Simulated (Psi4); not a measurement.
F2O (SMILES FOF), singlet, at a GFN2-xTB geometry.

The Psi4 input:
```
memory 2 GB

molecule {
0 1
F     0.01888970    1.09187156   -0.24723650
O    -0.02243225   -0.00276003    0.56897714
F     0.00105008   -1.08941820   -0.25852096
}

set {
  basis 6-31g*
}

energy('cepa(1)')
print_variables()
```

Question: What MP2 correlation energy does CEPA(1)/6-31G* run with Psi4 1.11 give?

Answer: -0.5428 Eh

Question: What is the computed number of basis functions (CEPA(1)/6-31G*)?

Answer: 45

Question: What is the computed nuclear repulsion energy (CEPA(1)/6-31G*)?

Answer: 75.4314 Eh
